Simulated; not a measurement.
Results of a calculation; reference values are marked as such.
Fm+, 99 electrons, occupied as [Xe] 4f14 5d10 5f12 6s1 6p6 7s1 7p1 (not the ground configuration). Level of theory: Dirac Kohn-Sham, PBE, spin-unpolarised, spherical densities, finite nucleus; open shells fill j = l - 1/2 first; Fermi nuclear charge, rms radius 5.89 fm (estimated from 0.836 A^(1/3) + 0.57 fm) (a radial shooting solver on a logarithmic mesh with Libxc functionals).

Radial electron density D(r) = 4 pi r^2 rho(r):

| r (bohr) | D(r) (e/bohr) |
|---|---|
| 0.000689 | 23.13 |
| 0.0009565 | 34.67 |
| 0.001317 | 50.27 |
| 0.001814 | 70.77 |
| 0.002498 | 95.81 |
| 0.003468 | 123.8 |
| 0.004775 | 148.2 |
| 0.006576 | 162.3 |
| 0.009129 | 160.5 |
| 0.01257 | 147.3 |
| 0.01731 | 142.3 |
| 0.02384 | 163.5 |
| 0.0331 | 194.3 |
| 0.04558 | 187.7 |
| 0.06277 | 161.5 |
| 0.08714 | 182.9 |
| 0.12 | 187.1 |
| 0.1653 | 132.7 |
| 0.2276 | 141.3 |
| 0.3159 | 122.0 |
| 0.4351 | 60.03 |
| 0.5991 | 51.51 |
| 0.8317 | 36.65 |
| 1.145 | 19.68 |
| 1.577 | 9.517 |
| 2.172 | 3.200 |
| 3.015 | 1.109 |
| 4.153 | 0.5265 |
| 5.719 | 0.1422 |
| 7.939 | 0.01385 |
| 10.93 | 0.0003779 |

D(r) has 4 maxima, at r = 0.00747, 0.0370, 0.105, 0.255 bohr, and minima at 0.0160, 0.0653, 0.183 bohr, inside which lie 2.12, 10.78, 30.26 electrons.

Time and hardware: the run behind this took 0.22 s on one thread (processor not recorded).
